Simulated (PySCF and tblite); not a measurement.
The numbers below are computed, except where a source is named.
## Dynamics report: rotation

System: C6H8F2, numbered as in [CH2:1]=[CH:2][C:3]1([CH:4]([F:5])[F:6])[CH2:7][CH2:8]1.

Motion: rotation about the C3–C4 bond (torsion C2–C3–C4–F5 from 59° to 183°, rising). Level: BP86/pcSseg-1 + D3(BJ) on GFN2-xTB stationary points, with GFN2-xTB thermal terms. Rate constants are transition-state-theory values, counting equivalent paths, without tunnelling. (PySCF 2.14 with density fitting, tblite 0.8.)

| point | symmetry | E(GFN2) kcal/mol | E(DFT) kcal/mol | ZPE change kcal/mol | lowest mode cm⁻¹ | dipole D |
| --- | --- | --- | --- | --- | --- | --- |
| start | Cs | 0.0 | 0.0 | 0.00 | 54 | 2.23 |
| saddle | C1 | 2.6 | 4.2 | 0.14 | 62i | 1.94 |
| end | C1 | 0.2 | 0.1 | 0.03 | 51 | 1.77 |

```
Electronic barrier                                      : 4.2 kcal/mol
Barrier with zero-point energy                          : 4.3 kcal/mol
ΔH‡ (298 K)                                             : 3.7 kcal/mol
ΔS‡ (298 K, symmetry apart)                             : -4.6 cal/(mol K)
Paths                                                   : 2 equivalent paths
End point                                               : a different minimum
Mean lifetime of the start against this motion at 298 K : 420 ps
Cost                                                    : 92 s on 1 thread of Arm Neoverse V2, on a host shared with other jobs (rough), peak memory 0.62 GiB, launched as `OMP_NUM_THREADS=1 python ens_run.py task.json out`
```

```
T/K  ΔG‡ kcal/mol     k s⁻¹  ΔG kcal/mol  k back s⁻¹
150           4.6   1.3×10⁶          0.2     1.2×10⁶
200           4.7   5.5×10⁷          0.2     4.5×10⁷
250           4.9   5.4×10⁸          0.2     4.1×10⁸
298           5.1   2.4×10⁹          0.2     1.7×10⁹
350           5.3   7.5×10⁹          0.2     5.2×10⁹
400           5.5  1.7×10¹⁰          0.2    1.2×10¹⁰
500           5.9  5.7×10¹⁰          0.3    3.7×10¹⁰
```

ΔG and ΔG‡ leave out symmetry numbers and mirror images; rates count paths: 2 out, 1 back.
